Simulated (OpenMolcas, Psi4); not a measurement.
How methods differ on CH6AlNO (SMILES [CH3][Al]([NH2])[OH])

The species is CH6AlNO (10 atoms), meant as a singlet with charge 0. SMILES: `[CH3][Al]([NH2])[OH]`. The coordinates come from a PBE0-D4/def2-TZVP relaxation. This is one conformer, not always the lowest.

```xyz
10

C    -1.2563    1.0594   -0.0799
Al    0.3601   -0.0118   -0.1539
N     0.4975   -1.5534    0.7068
O     1.6658    0.5715   -1.0744
H    -1.6278    1.2769   -1.0853
H    -1.0647    2.0236    0.3999
H    -2.0580    0.5656    0.4747
H    -0.2398   -1.9508    1.2658
H     1.3013   -2.1590    0.7195
H     2.5049    0.1267   -1.1701
```

Each level gives the HOMO–LUMO gap (eV). The values are calculated.

```csv
level,kind,program,value (eV),CPU time
HF/6-31G* (spherical functions),Hartree–Fock,OpenMolcas,14.03,–
SVWN5/6-31G* (spherical functions),LDA,OpenMolcas,5.19,–
M06-L/6-31G* (spherical functions),meta-GGA,OpenMolcas,6.22,–
TPSS/6-31G* (spherical functions),meta-GGA,OpenMolcas,5.50,–
r2SCAN/6-31G* (spherical functions),meta-GGA,OpenMolcas,6.08,–
BHLYP/6-31G* (spherical functions),global hybrid,Psi4,9.61,9.1 s
B3LYP/6-31G* (Cartesian functions),global hybrid,OpenMolcas,6.90,–
CAM-B3LYP/6-31G* (spherical functions),range-separated hybrid,Psi4,9.83,13 s
```

The values span 5.19 to 14.03 eV. Orbital gaps aren't excitation energies; they tend to grow with the share of exact exchange. Times are those of the runs behind each value, whatever else they computed, on shared processors of several kinds: orders of magnitude only.

Hardware used for the timed runs behind this: one thread of Intel Xeon 6975P-C (Granite Rapids) or Intel Xeon Platinum 8259CL (Skylake/Cascade Lake). The hosts were shared with other jobs.
